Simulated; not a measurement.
The numbers below are computed, except where a source is named.
Th, configuration [Rn] 6d2 7s2 (the NIST ground configuration).

Code: a radial shooting solver on a logarithmic mesh with Libxc functionals. Model: Dirac Kohn-Sham, Slater X-alpha with alpha = 1.017, spin-unpolarised, spherical densities, finite nucleus; open shells fill j = l - 1/2 first; Fermi nuclear charge, rms radius 5.7848 fm.

Energy parts (eV):
| part | energy |
|---|---|
| total | -727344.85 |
| kinetic | 879587.91 |
| electron-nucleus | -1862050.26 |
| Hartree | 273380.58 |
| exchange | -18263.07 |

Orbitals (lengths in bohr, moments of r in powers of bohr):
[
 {"orbital": "1s1/2", "occ.": "2", "eigenvalue (eV)": "-110125.7", "<r^4>": "2.192e-07", "<r^2>": "0.0002780", "<1/r>": "117.9", "<r>": "0.01409", "small-component weight": "1.21e-01"},
 {"orbital": "2s1/2", "occ.": "2", "eigenvalue (eV)": "-20485.76", "<r^4>": "0.00002992", "<r^2>": "0.004099", "<1/r>": "29.75", "<r>": "0.05832", "small-component weight": "2.85e-02"},
 {"orbital": "2p1/2", "occ.": "2", "eigenvalue (eV)": "-19790.35", "<r^4>": "0.00001712", "<r^2>": "0.002828", "<1/r>": "29.75", "<r>": "0.04728", "small-component weight": "2.87e-02"},
 {"orbital": "2p3/2", "occ.": "4", "eigenvalue (eV)": "-16322.27", "<r^4>": "0.00003128", "<r^2>": "0.003991", "<1/r>": "22.28", "<r>": "0.05723", "small-component weight": "2.45e-02"},
 {"orbital": "3s1/2", "occ.": "2", "eigenvalue (eV)": "-5161.533", "<r^4>": "0.001060", "<r^2>": "0.02643", "<1/r>": "10.87", "<r>": "0.1515", "small-component weight": "9.79e-03"},
 {"orbital": "3p1/2", "occ.": "2", "eigenvalue (eV)": "-4835.825", "<r^4>": "0.0008979", "<r^2>": "0.02373", "<1/r>": "10.79", "<r>": "0.1423", "small-component weight": "9.76e-03"},
 {"orbital": "3p3/2", "occ.": "4", "eigenvalue (eV)": "-4038.654", "<r^4>": "0.001394", "<r^2>": "0.02984", "<1/r>": "8.819", "<r>": "0.1602", "small-component weight": "8.52e-03"},
 {"orbital": "3d3/2", "occ.": "4", "eigenvalue (eV)": "-3505.015", "<r^4>": "0.0008835", "<r^2>": "0.02240", "<1/r>": "8.728", "<r>": "0.1382", "small-component weight": "8.42e-03"},
 {"orbital": "3d5/2", "occ.": "6", "eigenvalue (eV)": "-3340.516", "<r^4>": "0.001004", "<r^2>": "0.02404", "<1/r>": "8.320", "<r>": "0.1435", "small-component weight": "8.10e-03"},
 {"orbital": "4s1/2", "occ.": "2", "eigenvalue (eV)": "-1312.000", "<r^4>": "0.02162", "<r^2>": "0.1228", "<1/r>": "4.665", "<r>": "0.3296", "small-component weight": "3.54e-03"},
 {"orbital": "4p1/2", "occ.": "2", "eigenvalue (eV)": "-1163.797", "<r^4>": "0.02200", "<r^2>": "0.1224", "<1/r>": "4.563", "<r>": "0.3278", "small-component weight": "3.44e-03"},
 {"orbital": "4p3/2", "occ.": "4", "eigenvalue (eV)": "-956.9508", "<r^4>": "0.03288", "<r^2>": "0.1501", "<1/r>": "3.883", "<r>": "0.3635", "small-component weight": "2.96e-03"},
 {"orbital": "4d3/2", "occ.": "4", "eigenvalue (eV)": "-715.5354", "<r^4>": "0.03471", "<r^2>": "0.1499", "<1/r>": "3.706", "<r>": "0.3606", "small-component weight": "2.76e-03"},
 {"orbital": "4d5/2", "occ.": "6", "eigenvalue (eV)": "-676.9336", "<r^4>": "0.03885", "<r^2>": "0.1588", "<1/r>": "3.562", "<r>": "0.3714", "small-component weight": "2.64e-03"},
 {"orbital": "4f5/2", "occ.": "6", "eigenvalue (eV)": "-358.7175", "<r^4>": "0.04238", "<r^2>": "0.1536", "<1/r>": "3.294", "<r>": "0.3618", "small-component weight": "2.31e-03"},
 {"orbital": "4f7/2", "occ.": "8", "eigenvalue (eV)": "-348.7186", "<r^4>": "0.04479", "<r^2>": "0.1580", "<1/r>": "3.240", "<r>": "0.3672", "small-component weight": "2.26e-03"},
 {"orbital": "5s1/2", "occ.": "2", "eigenvalue (eV)": "-294.8204", "<r^4>": "0.3981", "<r^2>": "0.5326", "<1/r>": "2.063", "<r>": "0.6903", "small-component weight": "1.12e-03"},
 {"orbital": "5p1/2", "occ.": "2", "eigenvalue (eV)": "-237.4530", "<r^4>": "0.4799", "<r^2>": "0.5797", "<1/r>": "1.956", "<r>": "0.7185", "small-component weight": "1.03e-03"},
 {"orbital": "5p3/2", "occ.": "4", "eigenvalue (eV)": "-189.1733", "<r^4>": "0.7217", "<r^2>": "0.7108", "<1/r>": "1.705", "<r>": "0.7959", "small-component weight": "8.70e-04"},
 {"orbital": "5d3/2", "occ.": "4", "eigenvalue (eV)": "-103.8844", "<r^4>": "1.237", "<r^2>": "0.9060", "<1/r>": "1.487", "<r>": "0.8935", "small-component weight": "6.88e-04"},
 {"orbital": "5d5/2", "occ.": "6", "eigenvalue (eV)": "-96.6294", "<r^4>": "1.397", "<r^2>": "0.9622", "<1/r>": "1.434", "<r>": "0.9208", "small-component weight": "6.52e-04"},
 {"orbital": "6s1/2", "occ.": "2", "eigenvalue (eV)": "-50.0551", "<r^4>": "9.023", "<r^2>": "2.517", "<1/r>": "0.8873", "<r>": "1.502", "small-component weight": "2.84e-04"},
 {"orbital": "6p1/2", "occ.": "2", "eigenvalue (eV)": "-33.0084", "<r^4>": "14.29", "<r^2>": "3.121", "<1/r>": "0.7912", "<r>": "1.668", "small-component weight": "2.31e-04"},
 {"orbital": "6p3/2", "occ.": "4", "eigenvalue (eV)": "-24.4686", "<r^4>": "23.48", "<r^2>": "3.982", "<1/r>": "0.6876", "<r>": "1.883", "small-component weight": "1.83e-04"},
 {"orbital": "6d3/2", "occ.": "2", "eigenvalue (eV)": "-5.1194", "<r^4>": "139.0", "<r^2>": "8.953", "<1/r>": "0.4637", "<r>": "2.776", "small-component weight": "8.36e-05"},
 {"orbital": "6d5/2", "occ.": "0", "eigenvalue (eV)": "-4.4646", "<r^4>": "169.9", "<r^2>": "9.862", "<1/r>": "0.4413", "<r>": "2.911", "small-component weight": "7.59e-05"},
 {"orbital": "7s1/2", "occ.": "2", "eigenvalue (eV)": "-5.4292", "<r^4>": "395.3", "<r^2>": "16.26", "<1/r>": "0.3317", "<r>": "3.806", "small-component weight": "4.45e-05"}
]

The highest occupied level is 6d3/2 at -5.119 eV. For comparison, the ionisation energy in NIST's Atomic Spectra Database is 6.307 eV (measured). In exact Kohn-Sham theory the highest level is minus the ionisation energy, but local and semilocal functionals leave it too shallow, through self-interaction and a potential that decays too fast; potentials with the right tail come closer. The electron density at the nucleus is 5.227e+06 e/bohr^3. The density falls to 0.001 e/bohr^3 at r = 5.22 bohr.

Beside tabulated values, note that spin-unpolarised runs miss the spin-polarisation part of the exchange energy of open shells.

Cost: the calculation behind this needed 0.16 s (wall time) on one thread (processor not recorded).
